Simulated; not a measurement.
Question: Species: Cm61+. Configuration: [Ar] 3d10 4s2 4p5. All-electron calculation, Dirac Kohn-Sham, PBE, spin-unpolarised, spherical densities, finite nucleus; open shells fill j = l - 1/2 first; Fermi nuclear charge, rms radius 5.8153 fm. Program: a radial shooting solver on a logarithmic mesh with Libxc functionals. Some entries of the table are withheld. Estimate them.

orbital,occ.,eigenvalue (eV),<1/r> (bohr^-1)
1s1/2,2,-132021.5,132.4
2s1/2,2,-28007.41,33.86
2p1/2,2,-27212.61,33.86
2p3/2,4,-22462.36,23.98
3s1/2,2,-9715.714,12.46
3p1/2,2,-9359.679,12.38
3p3/2,4,-8212.447,9.763
3d3/2,4,(1),9.639
3d5/2,6,(2),9.136
4s1/2,2,-4677.564,(3)
4p1/2,2,-4518.196,(4)
4p3/2,3,-4125.334,(5)

Answer: 
(1) 3d3/2 eigenvalue (eV): -7666.740
(2) 3d5/2 eigenvalue (eV): -7436.315
(3) 4s1/2 <1/r> (bohr^-1): 5.958
(4) 4p1/2 <1/r> (bohr^-1): 5.882
(5) 4p3/2 <1/r> (bohr^-1): 4.968

Run time: the calculation behind this took 0.07 s (wall time) on one thread (processor not recorded).
